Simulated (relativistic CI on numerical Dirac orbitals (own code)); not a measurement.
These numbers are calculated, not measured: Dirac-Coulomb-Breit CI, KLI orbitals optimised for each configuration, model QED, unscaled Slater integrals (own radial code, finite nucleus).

The strongest absorption lines from the ground level of an ion, among the configurations computed and to levels below about 3610 eV (vacuum wavelength in nm, gf): 0.58956 (0.12), 0.81069 (0.19), 0.81907 (0.57), 0.87306 (0.67), 0.96346 (0.62), 2.4176 (3.2), 3.0130 (0.55), 3.5620 (0.0026).

Which ion is it?
A. Fm⁵⁴⁺
B. Db⁶¹⁺
C. Mc⁶⁹⁺
D. Db⁵⁹⁺

D. Db⁵⁹⁺ has 46 electrons and the ground level 4s2 4p6 4d10 1S_0; the strongest line goes to 4s2 4p6 4d9 4f 1P°_1. The pattern of lines fixes the number of electrons, and along that sequence the line energies rise steadily with the charge (about as its square where n changes within one kind of shell, about linearly where n is kept but much faster in heavy ions where fine structure, which grows about as Z⁴, sets the gap, and irregularly where shells cross), which fixes Z. Configurations outside the model, such as inner-shell arrays, can give stronger lines. At this charge energies of transitions that change n are usually good to better than 1 %, and those within a shell (Δn = 0) to a few per cent.

LS names give the leading component of a level, which can be under half, so a name can repeat, a term be missing and a line seem to break the LS rules.

Time and hardware: the run behind this needed 3.3 s of wall time on one thread of Arm Neoverse N1. The host was shared, so the time is rough.
